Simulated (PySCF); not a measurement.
C5H5Cl. Atoms are numbered in the order given.

```xyz
11

C     -0.6607     3.0467     0.0000
C     -0.2876     1.8781     0.0000
C      0.2043     0.5368     0.0000
C      1.6993     0.3381     0.0000
C     -0.7076    -0.4748     0.0000
Cl    -0.2915    -2.1551     0.0000
H     -1.0013     4.0725     0.0000
H      2.1523     0.8187    -0.8912
H      2.1523     0.8187     0.8912
H      1.9571    -0.7366     0.0000
H     -1.7907    -0.2863     0.0000
```
Charge 0, spin multiplicity 1.

Geometry: PBE-D3(BJ)/def2-SVP. The structure was generated by enumeration; whether it is a known compound was not checked.

Level of theory: PySCF with PBE0/def2-TZVP.

Atomic charges (e):

| atom | meta-Löwdin | Löwdin | IAO |
|---|---|---|---|
| C1 | -0.21 | -0.08 | -0.24 |
| C2 | -0.03 | -0.08 | -0.03 |
| C3 | 0.01 | -0.23 | 0.00 |
| C4 | -0.34 | -0.26 | -0.42 |
| C5 | -0.12 | -0.41 | -0.17 |
| Cl6 | -0.03 | 0.37 | -0.01 |
| H7 | 0.18 | 0.13 | 0.21 |
| H8 | 0.13 | 0.14 | 0.16 |
| H9 | 0.13 | 0.14 | 0.16 |
| H10 | 0.13 | 0.13 | 0.16 |
| H11 | 0.15 | 0.14 | 0.18 |

Computed Mayer and Wiberg (Löwdin basis) orders of the bonds:
```tsv
bond	Mayer	Wiberg
C1–C2	2.63	2.87
C2–C3	1.19	1.28
C3–C4	1.04	1.22
C3–C5	1.82	1.86
C5–Cl6	1.10	1.73
C1–H7	0.98	0.92
C4–H8	0.95	0.88
C4–H9	0.95	0.88
C4–H10	0.96	0.89
C5–H11	0.94	0.86
```
